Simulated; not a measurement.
Effect of the nuclear size on neutral rutherfordium, [Rn] 5f14 6d2 7s2. All-electron calculation, Dirac Kohn-Sham, relativistic LDA (MacDonald-Vosko exchange, VWN5 correlation), spin-unpolarised, spherical densities, finite nucleus; open shells are shared between the two j in proportion to 2j + 1; Fermi nuclear charge, rms radius 5.95 fm. Program: a radial shooting solver on a logarithmic mesh with Libxc functionals. The rms radius is varied about that value; shifts are against it.

rms radius (fm)  total energy shift (eV)  density at nucleus (e/bohr^3)  1s1/2 shift (meV)  2s1/2 shift (meV)  6s1/2 shift (meV)  6p1/2 shift (meV)  7s1/2 shift (meV)  7p1/2 (empty) shift (meV)  6d5/2 shift (meV)
5.1019                              -314                      1.893e+07            -116000             -22300              -84.7              -3.95              -6.18                       1.08               3.37
5.7448                             -78.1                       1.73e+07             -28700              -5540              -21.0             -0.987              -1.53                      0.267              0.837
5.9532                                 0                      1.683e+07              0.000              0.000              0.000              0.000              0.000                      0.000              0.000
6.233                                106                      1.625e+07              39000               7510               28.5               1.35               2.08                     -0.362              -1.13
6.62                                 254                      1.552e+07              93600              18000               68.4               3.24               4.98                     -0.868              -2.72

Slopes of the eigenvalues against <r^2> in GHz/fm^2, as finite differences over the two radii next to the reference (eigenvalue slopes, not the field-shift constants of lines): 1s1/2 2800000, 2s1/2 540000, 6s1/2 2050, 6p1/2 96.5, 7s1/2 149, 7p1/2 (empty) -26.0, 6d5/2 -81.5.

Run times: 5 timed runs behind this needed 0.26 to 0.27 s of wall time each (median 0.27 s), on one thread (processor not recorded).
